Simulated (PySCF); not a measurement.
CH₃Te, charge +1, singlet, geometry from GFN2-xTB (a state made from the parent by changing its charge) (core potentials on Te); DF-B3LYP/def2-TZVP in PySCF.

Input for PySCF:
```python
from pyscf import gto, scf, dft

mol = gto.Mole()
mol.atom = '''
    C    -1.78585187   -0.11350895    0.03121048
    Te    0.32967253    0.01682145   -0.00433466
    H    -2.16148071   -0.84754375   -0.69940252
    H    -2.16932593   -0.24143550    1.05604311
    H    -2.09705358    0.89531761   -0.31850103
'''
mol.basis = 'def2-tzvp'
mol.ecp = {'Te': 'def2-tzvp'}
mol.charge = 1
mol.verbose = 4
mol.build()

mf = dft.RKS(mol)
mf.xc = 'b3lyp'
mf = mf.density_fit(auxbasis='def2-universal-jkfit')
mf.kernel()
mf.analyze()
```

**Question.** What does PySCF print? Leave out banner, timings and long lists.

**Answer.** 
```
PySCF version 2.14.0

[INPUT] verbose = 4
[INPUT] num. atoms = 5
[INPUT] num. electrons = 32
[INPUT] charge = 1
[INPUT] spin (= nelec alpha-beta = 2S) = 0
[INPUT] symmetry False subgroup None
[INPUT] Mole.unit = angstrom
[INPUT] Symbol           X                Y                Z      unit          X                Y                Z       unit  Magmom
[INPUT]  1 C     -1.785851870000  -0.113508950000   0.031210480000 AA   -3.374770933342  -0.214500828187   0.058979259416 Bohr   0.0
[INPUT]  2 Te     0.329672530000   0.016821450000  -0.004334660000 AA    0.622990792492   0.031787933518  -0.008191320243 Bohr   0.0
[INPUT]  3 H     -2.161480710000  -0.847543750000  -0.699402520000 AA   -4.084606565430  -1.601625566087  -1.321679213631 Bohr   0.0
[INPUT]  4 H     -2.169325930000  -0.241435500000   1.056043110000 AA   -4.099431882617  -0.456246971747   1.995632253634 Bohr   0.0
[INPUT]  5 H     -2.097053580000   0.895317610000  -0.318501030000 AA   -3.962856934739   1.691905077400  -0.601879717092 Bohr   0.0

nuclear repulsion = 59.6433034306842
number of shells = 39
number of NR pGTOs = 162
number of NR cGTOs = 99
basis = def2-tzvp
ecp = {'Te': 'def2-tzvp'}

******** <class 'pyscf.df.df_jk.DFRKS'> ********
method = DFRKS
initial guess = minao
damping factor = 0
level_shift factor = 0
DIIS = <class 'pyscf.scf.diis.CDIIS'>
diis_start_cycle = 1
diis_space = 8
diis_damp = 0
SCF conv_tol = 1e-09
SCF conv_tol_grad = None
SCF max_cycles = 50
direct_scf = False
XC library pyscf.dft.libxc version 7.1.2
    S. Lehtola, C. Steigemann, M. J. T. Oliveira, and M. A. L. Marques,  SoftwareX 7, 1–5 (2018)
XC functionals = b3lyp
    P. J. Stephens, F. J. Devlin, C. F. Chabalowski, and M. J. Frisch,  J. Phys. Chem. 98, 11623 (1994)
radial grids:
    Treutler-Ahlrichs [JCP 102, 346 (1995); DOI:10.1063/1.469408] (M4) radial grids

becke partition: Becke, JCP 88, 2547 (1988); DOI:10.1063/1.454033
pruning grids: <function nwchem_prune>
grids dens level: 3
symmetrized grids: False
atomic radii adjust function: <function treutler_atomic_radii_adjust>
small_rho_cutoff = 0
Set gradient conv threshold to 3.16228e-05
Initial guess from minao.
tot grids = 65504
******** <class 'pyscf.df.df.DF'> ********
auxbasis = def2-universal-jkfit
init E= -266.271504669313
  HOMO = -0.749838854617668  LUMO = -0.736988149660267  gap/eV = 0.34969
cycle= 1 E= -304.748104388373  delta_E= -38.5  |g|= 3.43  |ddm|= 27.7
  HOMO = -0.440127768822025  LUMO = -0.424456091559545  gap/eV = 0.42645
cycle= 2 E= -297.486087593107  delta_E= 7.26  |g|= 5.76  |ddm|= 11.3
  HOMO = -0.402890402635955  LUMO = -0.396711156330012  gap/eV = 0.16815
cycle= 3 E= -307.570359845506  delta_E= -10.1  |g|= 0.749  |ddm|= 7.64
  HOMO = -0.444819775247645  LUMO = -0.429994802957378  gap/eV = 0.40341
cycle= 4 E= -307.465621511364  delta_E= 0.105  |g|= 0.894  |ddm|= 1.25
  HOMO = -0.449270350401008  LUMO = -0.428239599599383  gap/eV = 0.57228
cycle= 5 E= -307.659085955698  delta_E= -0.193  |g|= 0.167  |ddm|= 0.576
  HOMO = -0.470854081224887  LUMO = -0.445402692937806  gap/eV = 0.69257
cycle= 6 E= -307.669805728056  delta_E= -0.0107  |g|= 0.0416  |ddm|= 0.201
  HOMO = -0.469772970192665  LUMO = -0.44291570427443  gap/eV = 0.73082
cycle= 7 E= -307.670146185607  delta_E= -0.00034  |g|= 0.0123  |ddm|= 0.0356
  HOMO = -0.469391690055291  LUMO = -0.442393119441547  gap/eV = 0.73467
cycle= 8 E= -307.670169036719  delta_E= -2.29e-05  |g|= 0.00317  |ddm|= 0.00971
  HOMO = -0.469537274538615  LUMO = -0.442529429882889  gap/eV = 0.73492
cycle= 9 E= -307.67017046529  delta_E= -1.43e-06  |g|= 0.00129  |ddm|= 0.00331
  HOMO = -0.469608130600262  LUMO = -0.442593306084619  gap/eV = 0.73511
cycle= 10 E= -307.670170752831  delta_E= -2.88e-07  |g|= 0.000266  |ddm|= 0.00116
  HOMO = -0.469620692315008  LUMO = -0.442604807512867  gap/eV = 0.73514
cycle= 11 E= -307.670170774705  delta_E= -2.19e-08  |g|= 2.97e-05  |ddm|= 0.00031
  HOMO = -0.469617920331611  LUMO = -0.442602093405542  gap/eV = 0.73514
cycle= 12 E= -307.670170774998  delta_E= -2.93e-10  |g|= 6.91e-06  |ddm|= 4.53e-05
  HOMO = -0.469618006028192  LUMO = -0.442602388094532  gap/eV = 0.73513
Extra cycle  E= -307.670170775012  delta_E= -1.32e-11  |g|= 4.65e-06  |ddm|= 1.36e-05
converged SCF energy = -307.670170775012
**** SCF Summaries ****
Total Energy =                        -307.670170775011570
Nuclear Repulsion Energy =              59.643303430684192
One-electron Energy =                 -629.742988172299988
Two-electron Energy =                  262.429513966604247
Two-electron Coulomb Energy =          289.521755411500862
DFT Exchange-Correlation Energy =      -27.092241444896601
HOMO-LUMO gap [eV] =                     0.735132408161664
**** MO energy ****
MO #1   energy= -10.4293032719088  occ= 2
MO #2   energy= -6.56699694794652  occ= 2
MO #3   energy= -4.71355790722775  occ= 2
MO #4   energy= -4.69313288964739  occ= 2
MO #5   energy= -4.68181165127711  occ= 2
MO #6   energy= -1.90714600264586  occ= 2
MO #7   energy= -1.90321649766351  occ= 2
MO #8   energy= -1.89333385117681  occ= 2
MO #9   energy= -1.87635106089578  occ= 2
MO #10  energy= -1.87582576606558  occ= 2
MO #11  energy= -0.963404328840911 occ= 2
MO #12  energy= -0.837731867785401 occ= 2
MO #13  energy= -0.648831005676493 occ= 2
MO #14  energy= -0.644114716470873 occ= 2
MO #15  energy= -0.572070733936595 occ= 2
MO #16  energy= -0.469618006028192 occ= 2
MO #17  energy= -0.442602388094532 occ= 0
MO #18  energy= -0.240977449225754 occ= 0
MO #19  energy= -0.128634355076022 occ= 0
MO #20  energy= -0.102308277884472 occ= 0
MO #21  energy= -0.0910394334797466 occ= 0
MO #22  energy= -0.0510590773714313 occ= 0
MO #23  energy= -0.0449261303512336 occ= 0
MO #24  energy= -0.0372438421788622 occ= 0

WARN: System has nonzero charge 1; the dipole moment is origin-dependent.
Location of origin: [0. 0. 0.]

Dipole moment(X, Y, Z, Debye): -1.80004,  0.01335, -0.01265
```
